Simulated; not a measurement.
# Nudged elastic band run: GaH4N

Input file:

```yaml
crystal:
  periodic: [false, false, false]
  atoms:
    - { symbol: Ga, position_ang: [0.563973, 0.031396, 0.049638] }
    - { symbol: "N", position_ang: [0.977285, -0.034723, 1.810956] }
    - { symbol: H, position_ang: [0.296358, -0.13422, 2.553834] }
    - { symbol: H, position_ang: [1.919005, 0.023354, 2.178674] }
    - { symbol: H, position_ang: [1.757704, 0.188179, -0.947865] }
    - { symbol: H, position_ang: [-0.950924, -0.073986, -0.322537] }
basis:
  gaussian: { orbitals: def2-SVP }
hamiltonian:
  xc: pbe0
  dispersion: d4
neb:
  order_check: false
  images: 7
  f_tol: 0.05
  max_iterations: 60
  final_atoms:
    - { symbol: Ga, position_ang: [-0.03595933, -1.3140169, -0.10687124] }
    - { symbol: "N", position_ang: [1.23512873, 0.10784051, 1.29887982] }
    - { symbol: H, position_ang: [0.61623014, 0.53419301, 1.98938201] }
    - { symbol: H, position_ang: [2.00662246, -0.33423104, 1.79688263] }
    - { symbol: H, position_ang: [1.61753706, 0.87311254, 0.74226343] }
    - { symbol: H, position_ang: [-0.87615805, 0.13310188, -0.39783666] }
  initial_path:
    images:
      - { positions_ang: [[0.563973, 0.031396, 0.049638], [0.977285, -0.034723, 1.810956], [0.296358, -0.13422, 2.553834], [1.919005, 0.023354, 2.178674], [1.757704, 0.188179, -0.947865], [-0.950924, -0.073986, -0.322537]] }
      - { positions_ang: [[0.42430276, 0.02663034, 0.03612239], [1.07892751, -0.02857881, 1.76300483], [0.34778408, -0.17078676, 2.45078447], [2.00406826, 0.08029856, 2.17315769], [1.75891138, 0.14104277, -0.65912239], [-1.05059299, -0.04860609, -0.441247]] }
      - { positions_ang: [[0.28463253, 0.02186468, 0.02260678], [1.18057002, -0.02243462, 1.71505366], [0.39921016, -0.20735352, 2.34773494], [2.08913151, 0.13724312, 2.16764138], [1.76011875, 0.09390653, -0.37037978], [-1.15026198, -0.02322619, -0.55995699]] }
      - { positions_ang: [[0.14496229, 0.01709902, 0.00909118], [1.28221254, -0.01629042, 1.66710249], [0.45063624, -0.24392028, 2.24468542], [2.17419477, 0.19418767, 2.16212507], [1.76132613, 0.0467703, -0.08163717], [-1.24993097, 0.00215372, -0.67866699]] }
      - { positions_ang: [[0.00529205, 0.01233335, -0.00442443], [1.38385505, -0.01014623, 1.61915132], [0.50206232, -0.28048704, 2.14163589], [2.25925802, 0.25113223, 2.15660876], [1.76253351, -0.00036594, 0.20710545], [-1.34959996, 0.02753362, -0.79737698]] }
      - { positions_ang: [[-0.00502079, -0.31925421, -0.03003613], [1.34667347, 0.01935046, 1.53908345], [0.53060428, -0.07681703, 2.10357242], [2.19609913, 0.10479141, 2.06667723], [1.7262844, 0.21800368, 0.34089494], [-1.23123948, 0.05392569, -0.6974919]] }
      - { positions_ang: [[-0.01533364, -0.65084177, -0.05564783], [1.30949189, 0.04884714, 1.45901557], [0.55914623, 0.12685298, 2.06550895], [2.13294024, -0.0415494, 1.97674569], [1.69003528, 0.4363733, 0.47468444], [-1.11287901, 0.08031775, -0.59760682]] }
      - { positions_ang: [[-0.02564648, -0.98242934, -0.08125953], [1.27231031, 0.07834383, 1.3789477], [0.58768818, 0.330523, 2.02744548], [2.06978135, -0.18789022, 1.88681416], [1.65378617, 0.65474292, 0.60847393], [-0.99451853, 0.10670981, -0.49772174]] }
      - { positions_ang: [[-0.03595933, -1.3140169, -0.10687124], [1.23512873, 0.10784051, 1.29887982], [0.61623014, 0.53419301, 1.98938201], [2.00662246, -0.33423104, 1.79688263], [1.61753706, 0.87311254, 0.74226343], [-0.87615805, 0.13310188, -0.39783666]] }
```

Launched with:

```bash
$ dft run input.yaml --threads 1 --pin off --max-ram 2048MiB --backend cpu --events-out ev --progress --plain --runs-dir out
```

Output, in part (warnings, iteration lines, the closing report on the highest movable image, with atoms numbered from 0):

```
NEB end point (image 0): max|allowed force component| = 1.254e-2 eV/Å (the criterion of neb.relax_end_points is 1.000e-2)
NEB end point (image 8): max|allowed force component| = 2.125e-2 eV/Å (the criterion of neb.relax_end_points is 1.000e-2)
NEB iter   1: max|band force component| = 4.142e0 eV/Å  barrier→ = 5.4713 eV  barrier← = 4.8136 eV  Δτ_max = 0.1975 Å  (234 SCF iters)
NEB iter   2: max|band force component| = 3.107e0 eV/Å  barrier→ = 3.9988 eV  barrier← = 3.3412 eV  Δτ_max = 0.2000 Å  (208 SCF iters)
NEB iter   3: max|band force component| = 2.416e0 eV/Å  barrier→ = 3.3186 eV  barrier← = 2.6610 eV  Δτ_max = 0.2000 Å  (202 SCF iters)
NEB iter   4: max|band force component| = 3.425e0 eV/Å  barrier→ = 3.0649 eV  barrier← = 2.4072 eV  Δτ_max = 0.1001 Å  (197 SCF iters)
NEB iter   5: max|band force component| = 2.003e0 eV/Å  barrier→ = 2.9557 eV  barrier← = 2.2980 eV  Δτ_max = 0.1991 Å  (188 SCF iters)
NEB iter   6: max|band force component| = 6.253e0 eV/Å  barrier→ = 3.0283 eV  barrier← = 2.3706 eV  Δτ_max = 0.1001 Å  (195 SCF iters)
NEB iter   7: max|band force component| = 3.322e0 eV/Å  barrier→ = 2.9775 eV  barrier← = 2.3198 eV  Δτ_max = 0.1000 Å  (191 SCF iters)
NEB iter   8: max|band force component| = 1.160e0 eV/Å  barrier→ = 2.7797 eV  barrier← = 2.1220 eV  Δτ_max = 0.2000 Å  (194 SCF iters)
NEB iter   9: max|band force component| = 1.348e0 eV/Å  barrier→ = 2.1071 eV  barrier← = 1.4494 eV  Δτ_max = 0.1008 Å  (193 SCF iters)
NEB iter  10: max|band force component| = 2.162e0 eV/Å  barrier→ = 2.2607 eV  barrier← = 1.6030 eV  Δτ_max = 0.0502 Å  (191 SCF iters)
NEB iter  11: max|band force component| = 1.800e0 eV/Å  barrier→ = 2.3351 eV  barrier← = 1.6774 eV  Δτ_max = 0.0501 Å  (181 SCF iters)
NEB iter  12: max|band force component| = 5.852e-1 eV/Å  barrier→ = 2.3156 eV  barrier← = 1.6579 eV  Δτ_max = 0.1003 Å  (181 SCF iters)
NEB iter  13: max|band force component| = 6.500e-1 eV/Å  barrier→ = 2.4920 eV  barrier← = 1.8343 eV  Δτ_max = 0.1002 Å  (191 SCF iters)
NEB iter  14: max|band force component| = 6.491e-1 eV/Å  barrier→ = 2.6132 eV  barrier← = 1.9556 eV  Δτ_max = 0.1021 Å  (191 SCF iters)
NEB iter  15: max|band force component| = 6.665e-1 eV/Å  barrier→ = 2.6694 eV  barrier← = 2.0117 eV  CI = image 2  Δτ_max = 0.1010 Å  (196 SCF iters)
NEB iter  16: max|band force component| = 5.254e-1 eV/Å  barrier→ = 2.7135 eV  barrier← = 2.0558 eV  CI = image 2  Δτ_max = 0.1005 Å  (193 SCF iters)
NEB iter  17: max|band force component| = 2.668e-1 eV/Å  barrier→ = 2.6994 eV  barrier← = 2.0417 eV  CI = image 2  Δτ_max = 0.1000 Å  (188 SCF iters)
NEB iter  18: max|band force component| = 1.774e-1 eV/Å  barrier→ = 2.7020 eV  barrier← = 2.0444 eV  CI = image 2  Δτ_max = 0.1007 Å  (189 SCF iters)
NEB iter  19: max|band force component| = 1.401e-1 eV/Å  barrier→ = 2.7016 eV  barrier← = 2.0439 eV  CI = image 2  Δτ_max = 0.1004 Å  (178 SCF iters)
NEB iter  20: max|band force component| = 1.375e-1 eV/Å  barrier→ = 2.7011 eV  barrier← = 2.0435 eV  CI = image 2  Δτ_max = 0.1006 Å  (181 SCF iters)
NEB iter  21: max|band force component| = 1.282e-1 eV/Å  barrier→ = 2.7011 eV  barrier← = 2.0434 eV  CI = image 2  Δτ_max = 0.1001 Å  (169 SCF iters)
NEB iter  22: max|band force component| = 1.210e-1 eV/Å  barrier→ = 2.7010 eV  barrier← = 2.0434 eV  CI = image 2  Δτ_max = 0.0704 Å  (171 SCF iters)
NEB iter  23: max|band force component| = 8.494e-2 eV/Å  barrier→ = 2.7010 eV  barrier← = 2.0433 eV  CI = image 2  Δτ_max = 0.0182 Å  (158 SCF iters)
NEB iter  24: max|band force component| = 4.824e-2 eV/Å  barrier→ = 2.7010 eV  barrier← = 2.0433 eV  CI = image 2  Δτ_max = 0.0000 Å  (336 SCF iters)
Total energy: -53914.05745171 eV, -1981.3050670895 hartree
Atom 0 at     0.368183     0.413102    -0.284349 Å, force     0.000547    -0.000192     0.000483 eV/Å
Atom 1 at     1.053778    -0.044398     1.533547 Å, force     0.001859     0.001489    -0.000447 eV/Å
Atom 2 at     0.699293    -0.620047     2.306607 Å, force    -0.001454    -0.001436     0.000340 eV/Å
Atom 3 at     1.860582     0.487081     1.858407 Å, force     0.000036     0.000148    -0.000889 eV/Å
Atom 4 at     1.772023    -0.315271     0.234890 Å, force    -0.000575     0.000146     0.000583 eV/Å
Atom 5 at    -1.190457     0.079533    -0.326401 Å, force    -0.000413    -0.000154    -0.000070 eV/Å
Dipole moment:     0.096906    -0.052587     0.388040 e Å
```

The forces met the threshold. The profile has 2 maxima (images 2, 5) with wells between them (image 3): this band takes more than one step, which may be the mechanism or a detour left from its start path. Neighbouring images differ by up to 2.0 eV, so the band resolves the path poorly. A vibrational analysis at the climbing image gives one clearly imaginary mode, 1422i cm⁻¹: a first-order saddle point. The orbitals stay closed-shell, which can raise the energy where a bond breaks towards radicals; this wasn't checked here.

Final band (atoms are numbered from 1 in the order of the input):

```tsv
image	path coordinate (Å)	energy (kJ/mol)	Ga1–H5 (Å)	N2–H5 (Å)
0	0.00	0.0	1.56	2.88
1	0.91	66.1	1.54	2.34
2	1.82	260.6	1.66	1.51
3	2.82	68.0	2.66	1.02
4	3.83	85.6	2.85	1.02
5	4.84	124.6	2.84	1.02
6	5.84	95.8	2.83	1.01
7	6.85	65.2	2.91	1.02
8	7.86	63.5	2.87	1.02
```

The run took 5.3 min on 1 thread of Arm Neoverse V1, with other jobs on the host, peak memory 0.13 GiB.
